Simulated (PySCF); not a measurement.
BHN, SMILES B=[N] (connectivity only; charge and spin as stated), charge -1, multiplicity 1. Heavy atoms are numbered as in [BH:1]=[N:2]. Hydrogens are named by the atom that carries them.

Geometry: B3LYP-D3(BJ)/def2-TZVPD. The spin state was assumed, not searched. The isomer is the one that the SMILES or the coordinates give; other isomers of the formula were not compared.

Level of theory: r2SCAN/def2-TZVPD (PySCF).

Mulliken values depend strongly on the basis, most of all with diffuse functions as here. ESP charges are fitted to the potential on shells at 1.4 to 2.0 van der Waals radii. Atomic charges (e), one atom of each kind:

| atom | Mulliken | IAO | ESP fit | meta-Löwdin |
|---|---|---|---|---|
| B1 (BH) | -0.73 | -0.34 | -0.09 | … |
| N2 | -0.17 | -0.62 | -0.88 | … |
| H on B1 | -0.09 | -0.04 | -0.04 | … |

Q: Fill in the missing entries. (The exact figures need the calculation; the answer reports its results.)

A: 
- B1 (BH), meta-Löwdin: -0.42
- N2, meta-Löwdin: -0.55
- H on B1, meta-Löwdin: -0.03
